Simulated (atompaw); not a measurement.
phosphorus: PAW (atompaw) pseudisation with PBE, non-relativistic reference atom.

atompaw 4.2.0.5 input, output lines left out:

```
P 15
GGA-PBE loggrid 1500 logderivrange -3 5 201
3 3 0 0 0 0
3 1 3
0 0 0
c
c
v
c
v
2
1.85 1.35 1.80 1.15
y
-0.55
n
y
0.05
n
y
-0.1
y
2.55
n
custom rrkj gramschmidtortho sinc
bessel
1.85
1.30
1.85
1.85
1.50
1.85
```

Problem. Estimate the cutoffs (Ry, on a coarse ladder) from which the occupation-weighted sum of valence levels, in a spherical-Bessel basis at the reference potential, stays within 10 and 1 mRy of its value at 400 Ry.

Solution. 12 Ry and 21 Ry.

Problem. What does a ghost test show?

Solution. No extra level below or beside the all-electron valence levels (s, p, d, f tested). The logarithmic derivative shows an extra or strongly shifted pseudo pole above the reference energy (s near 0.70 Ry).

Problem. Is the overlap operator S = 1 + Σ q|β⟩⟨β| positive definite (Bessel basis up to 400 Ry)?

Solution. Barely: its lowest eigenvalue is 0.018 (s channel).

Problem. Which valence shell sets the plane-wave cutoff?

Solution. 3p: its level needs 15 Ry to come within 1 mRy, against 6 Ry for 3s.

Cost: the atompaw run behind this took 0.33 s of wall time on one thread (processor not recorded).
